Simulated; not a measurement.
B₂Cl₃, charge +1, singlet, geometry from GFN2-xTB (a state made from the parent by changing its charge); PBE/6-31G*.

Here is a job for the program.
Input:
```yaml
crystal:
  periodic: [false, false, false]
  atoms:
    - {symbol: Cl, position_ang: [2.49847408, -0.10345395, -0.02546910]}
    - {symbol: B, position_ang: [0.96574237, -0.36792660, -0.02108770]}
    - {symbol: B, position_ang: [-0.64549359, -0.30433388, -0.00477006]}
    - {symbol: Cl, position_ang: [-0.54010773, 1.47254949, 0.05522401]}
    - {symbol: Cl, position_ang: [-2.05255717, -1.17137187, -0.02214968]}
basis:
  gaussian:
    orbitals: 6-31G*
hamiltonian:
  xc: pbe
total_charge: 1
accuracy: high
```

Write the output that the program gives for this input, abridged.


```
Functional definition: PBE
1743 factors; integrals over basis functions are off by at most 3.9e-9 eV
mean field evaluation 1: about -38891.9576 eV, gradient 3.2e1 eV
mean field evaluation 2: about -38888.9418 eV, gradient 4.5e1 eV
mean field evaluation 4: about -38894.9902 eV, gradient 1.9e0 eV
mean field evaluation 8: about -38894.9949 eV, gradient 1.2e-1 eV
mean field evaluation 16: about -38894.9950 eV, gradient 4.3e-5 eV
mean field -38894.99499523 eV, -1429.3647021001 hartree, gradient 4.2e-8 eV, S^2 0.000000; 0 other end points of the search recorded, 0 dependent functions left out
reference -38894.99499792 eV, -1429.3647021989 hartree; 30, 30 occupied and 57, 57 virtual orbitals, 1743 factors
Total energy: -38894.99499792 eV, -1429.3647021989 hartree
```
